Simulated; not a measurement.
Values are calculated unless marked as measured or tabulated.
Ne3+, configuration [He] 2s2 2p2 3d1 (not the ground configuration). Code: a radial shooting solver on a logarithmic mesh with Libxc functionals. Model: scalar-relativistic Kohn-Sham, PBE, spin-unpolarised, spherical densities, finite nucleus; Fermi nuclear charge, rms radius 3.0055 fm.

Normalised radial functions P(r) = r R(r), r in bohr:

r            1s       2s      3d
0.01143  0.6248   0.1730  0.0000
0.01442  0.7643   0.2114  0.0000
0.01819  0.9277   0.2563  0.0000
0.02312  1.1219   0.3092  0.0000
0.02916  1.3315   0.3656  0.0001
0.03677  1.5557   0.4245  0.0002
0.04674  1.7904   0.4834  0.0004
0.05895  2.0002   0.5305  0.0007
0.07434  2.1668   0.5571  0.0013
0.0945   2.2601   0.5479  0.0026
0.1192   2.2415   0.4864  0.0049
0.1503   2.0929   0.3567  0.0089
0.1911   1.8010   0.1401  0.0164
0.241    1.4155  -0.1453  0.0288
0.3039   0.9892  -0.4800  0.0494
0.3863   0.5858  -0.8246  0.0835
0.4872   0.2936  -1.0834  0.1336
0.6144   0.1172  -1.1959  0.2044
0.781    0.0335  -1.1184  0.3004
0.985    0.0069  -0.8831  0.4104
1.242    0.0009  -0.5776  0.5239
1.579    0.0001  -0.2953  0.6198
1.991    0.0000  -0.1178  0.6594
2.511    0.0000  -0.0340  0.6175
3.193    0.0000  -0.0061  0.4796
4.026    0.0000  -0.0007  0.3005
5.078    0.0000  0.0000  0.1426
6.455    0.0000  0.0000  0.0451
8.141    0.0000  0.0000  0.0093

1s: eigenvalue -939.46 eV, 0 radial nodes, <r> = 0.158 bohr, 90 % of the charge inside 0.282 bohr. 2s: eigenvalue -118.08 eV, 1 radial node at r = 0.216 bohr, <r> = 0.767 bohr, 90 % of the charge inside 1.19 bohr. 3d: eigenvalue -21.328 eV, 0 radial nodes, <r> = 2.39 bohr, 90 % of the charge inside 3.69 bohr.

Time and hardware: the run behind this took 0.04 s (wall time) on one thread (processor not recorded).
